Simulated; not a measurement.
`BN[SiH2]C` + H₂O → `BN[SiH2]O` + CH₄ at 400 K and 1 bar (formal hydrolysis of the Si–C bond).

Isolated molecules relaxed with PBE0-D4/def2-TZVP; ΔE leaves out vibrations. CCSD(T)/CBS is the MP2 limit (def2-TZVPP, def2-QZVPP) plus CCSD(T) − MP2 in def2-TZVPP, frozen cores. This one scheme is used for every species. One conformer a species, not always the lowest.

```csv
species,CCSD(T)/CBS energy (Eh),H − E (kJ/mol),S (J/(mol·K))
`BN[SiH2]C`,-411.50828,274.7,367.0
H₂O,-76.37941,69.8,198.6
`BN[SiH2]O`,-447.46614,214.3,349.6
CH₄,-40.46206,131.3,197.2
```

H − E and S are ideal-gas, rigid-rotor, harmonic terms from PBE0-D4/def2-TZVP, for one conformer and one mirror image of each species. 1 Eh = 2625.50 kJ/mol, R = 8.31446 J/(mol·K).

Question: By hand: ΔE, ΔH, ΔS and ΔG.

Answer: ΔE = (-447.46614) + (-40.46206) − (-411.50828) − (-76.37941) = -0.04051 Eh = -106.4 kJ/mol. Δ(H − E) = 214.3 + 131.3 − 274.7 − 69.8 = 1.1, so ΔH = -105.3 kJ/mol. ΔS = 349.6 + 197.2 − 367.0 − 198.6 = -18.8 J/(mol·K). ΔG = -105.3 − 400 × (-18.8)/1000 = -97.8 kJ/mol.

Question: By hand: the equilibrium constant, and the temperature at which ΔG would vanish if ΔH and ΔS stayed fixed.

Answer: log₁₀ K = −ΔG/(RT ln 10) = 12.8. ΔG = 0 at ΔH/ΔS = 5601 K, far beyond where these terms or the molecules hold.

ΔH outweighs TΔS. A doubt of 5 kJ/mol in ΔE shifts log₁₀ K by 0.7 here. Other conformers and mirror images would add mixing entropy, several J/(mol·K) or more a flexible species. Modes under 60 cm⁻¹, often nearly free rotors, make the harmonic entropy too high. These are equilibria of isolated gas molecules and say nothing of rates. Largest T1 diagnostic: 0.012 (customary marks: 0.02 for closed shells, 0.045 for open ones).

Wall times of runs on species here (3 to 12 atoms): PBE0-D4/def2-TZVPP single point (4 runs), 0.2 to 5 s each on 2 threads; CCSD(T)/def2-QZVPP single point (3 runs), 1.4 to 17 s each on 2 threads, plus one NVIDIA H100 GPU for one of the runs; PBE0-D4/def2-TZVP relaxation (4 runs), 0.8 to 37 s each on 2 threads; PBE0-D4/def2-TZVP vibrational analysis (4 runs), 0.8 s to 3.8 min each on 2 threads. The processor was Arm Neoverse V2 (where recorded). Some hosts and some GPUs were shared, so the times are rough. The program was a development build.
